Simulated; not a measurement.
Gas-phase electronic energies from the program, PBE0-D4/def2-TZVP geometries. CCSD(T)/CBS is the MP2 limit (def2-TZVPP, def2-QZVPP) plus CCSD(T) − MP2 in def2-TZVPP, frozen cores. DFT in def2-TZVPP. def2 core potentials past Kr. For Br, Se, Zr outer-core shells are correlated without core-valence functions, which leaves a few kJ/mol of doubt a bond. Scalar relativity is left out up to krypton. One conformer a species, not always the lowest.

`C[Se][Zr]([OH])([OH])[OH]` + `FB(F)Br` → `[OH][Zr]([OH])([OH])[Br]` + `C[Se]B(F)F`  (redistribution)

`C[Se][Zr]([OH])([OH])[OH]`:

Z-matrix (Å, degrees):
```
C
Se 1 1.971
H 1 1.089 2 106.9
H 1 1.088 2 110.1 3 118.9
H 1 1.089 2 110.9 3 -118.7
Zr 2 2.599 1 94.2 3 166.4
O 6 1.919 2 108.5 1 59.4
O 6 1.925 2 107.2 1 -58.0
O 6 1.915 2 105.6 1 -178.8
H 7 0.952 6 165.9 2 -119.7
H 8 0.953 6 156.6 2 -97.1
H 9 0.953 6 162.0 2 -123.8
```

`FB(F)Br`:

Z-matrix (Å, degrees):
```
B
F 1 1.309
Br 1 1.903 2 120.4
F 1 1.309 2 119.2 3 180.0
```

`[OH][Zr]([OH])([OH])[Br]`:

```xyz
8

O     1.324    1.269    0.059
Zr    0.014   -0.078   -0.287
O     0.361   -1.616    0.791
O    -1.732    0.600    0.087
Br    0.137   -0.741   -2.738
H     2.081    1.752    0.378
H     0.285   -2.347    1.398
H    -2.470    1.159    0.312
```

`C[Se]B(F)F`:

```xyz
8

C     0.097    1.040    0.795
Se   -0.846    0.548   -0.842
B    -0.164   -1.251   -1.023
F     0.686   -1.772   -0.156
F    -0.547   -1.999   -2.039
H    -0.218    2.053    1.037
H     1.171    1.016    0.627
H    -0.179    0.365    1.601
```

```json
{"level": "B97M-V", "ΔE (eV)": "-0.76"}
{"level": "r2SCANh", "ΔE (eV)": "-0.76"}
```

Question: What does CCSD(T)/CBS give? (An estimate is asked.)

Answer: Computed: -0.71 eV. The listed levels differ from it by -0.05, -0.05 eV.

Largest T1 diagnostic among the species: 0.015.

In def2-TZVPP, CCSD(T) changes the Hartree–Fock value by +0.15 eV (the triples alone add +0.03 eV) and MP2 changes it by +0.16 eV. Leaving LDA and LC-ωPBE aside and taking each functional with its dispersion term where it has one, the values, not all of them listed here, spread over 0.08 eV, from ωB97X-V to revPBE-D4. From BLYP to BHLYP (50 % exact exchange), in def2-TZVPP and without D4, ΔE moves by −0.07 eV.

CCSD(T)/CBS has its own doubt, a few kJ/mol and more with outer-core shells, so smaller differences from it don't rank the levels.

Wall times of runs on species here (4 to 12 atoms): revPBE-D4/def2-TZVPP single point (4 runs), 1.1 to 5.5 s each on 2 to 4 threads, plus one NVIDIA H100 GPU for one of the runs; PBE0-D4/def2-TZVPP single point (4 runs), 1.6 to 7 s each on 2 to 4 threads, plus one NVIDIA H100 GPU for one of the runs; MP2/def2-QZVPP single point (4 runs), 7.5 to 24 s each on 2 to 4 threads, plus one NVIDIA H100 GPU for one of the runs; PBE0-D4/def2-TZVP vibrational analysis (4 runs), 24 s to 3.1 min each on 2 to 4 threads, plus one NVIDIA H100 GPU for one of the runs. They ran on various AMD EPYC and Arm Neoverse processors. The hosts and some GPUs were shared, and the program was a development build.
